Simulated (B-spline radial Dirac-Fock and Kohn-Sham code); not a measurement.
## Compton profile of Fm⁵⁶⁺

System: the Fm⁵⁶⁺ ion, configuration [Kr] 4d8.

Calculated with a radial atomic solver, using the impulse approximation on Dirac-Fock orbitals of the configuration average with a finite nucleus. pz is in atomic units of momentum; subshell profiles are per electron, for a selection of subshells; open shells are spread over both j values by their weights.

```
 pz   J total   J 2p1/2   J 3p1/2   J 4p3/2   J 4d5/2
  4     1.390    0.0111    0.0292    0.0536    0.0452
  5     1.298    0.0111    0.0289    0.0459    0.0437
  7     1.076    0.0111    0.0275    0.0273    0.0369
 10    0.7585    0.0110    0.0236   0.00929    0.0202
 15    0.4571    0.0107    0.0141   0.00608   0.00423
 20    0.3044    0.0100   0.00633   0.00354   0.00277
 30    0.1405   0.00788   0.00129  0.000523   0.00164
 40   0.07080   0.00548   0.00107  0.000444  0.000519
 60   0.02392   0.00223  0.000660  0.000181  4.66e-05
100  0.005959  0.000383  0.000121  1.61e-05  1.00e-06
```

Question: What is the peak value J(0), and which subshell contributes most to it?

Answer: J(0) = 1.553. The 4p3/2 subshell gives the largest part, 16 %.

Mean momentum ⟨p⟩ by subshell (a.u.): 1s1/2 132, 2s1/2 46.8, 2p1/2 60.3, 2p3/2 45.6, 3s1/2 23.1, 3p1/2 27.4, 3p3/2 23.1, 3d3/2 27.6, 3d5/2 26.4, 4s1/2 13.6, 4p1/2 15.3, 4p3/2 13.7, 4d3/2 15.6, 4d5/2 15.1.
